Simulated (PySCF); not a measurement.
**Ce(IV) with different ligands**

Computed with PySCF 2.14.0, PBE0, def2-SVP on the ligands, density fitting, scalar-relativistic core potentials, no spin-orbit coupling, vacuum. The metal has lcecp-2-SVP with ECP46. Each complex is relaxed within the symmetry of a template of the same shape. Distances are means of the shortest metal–ligand contacts, charges and spins Mulliken's; removal energies are rigid, with the ligand's formal charge and no counterpoise, so too large; for an anion taken off a cation in vacuum most of it is the attraction of opposite charges, and multiply charged cations can part far more cheaply with an electron moved from ligand to metal. lcecp potentials hold a fixed number of 4f electrons in the core, out of states, spins and gaps. Ligands: NC cyanide bound by N, NCS thiocyanate bound by N.

```tsv
complex	point group	M–first ligand (Å)	charge on M (e)	removal of one first-named ligand (eV)	strongest infrared band, degenerate modes summed (cm⁻¹)	unstable modes (below −25 cm⁻¹)
[Ce(NC)2]2+	C2v	2.046	2.12	21.20	1857	0
[Ce(OH)2]2+	C2v	1.922	2.02	26.22	3646	0
[CeBr2]2+	C2v	2.485	1.75	21.12	322	0
[Ce(NCS)2]2+	C2v	2.022	1.81	20.18	1877	0
[CeCl2]2+	C2v	2.339	1.84	22.37	456	0
[CeH2]2+	C2v	1.862	2.03	24.06	686	0
```

**Question.** A further member has point group C2, M–first ligand (Å) 2.191, charge on M (e) 1.77, removal of one first-named ligand (eV) 23.93, strongest infrared band, degenerate modes summed (cm⁻¹) 2918, unstable modes (below −25 cm⁻¹) 0. Which complex is it?

**Answer.** [Ce(CH3)2]2+. The answer isn't unique; the calculation gave this one.

Moved off a saddle point of the template and relaxed again: [Ce(CH3)2]2+. One start shape was tried for each, so a minimum needn't be the lowest isomer.

Run times: 28 timed runs behind this (inputs of 3 to 9 atoms) took 0.1 s to 2.3 min of wall time each (median 12 s), on 2 threads of various Arm Neoverse and Intel Xeon processors. The hosts were shared, so the times are rough.
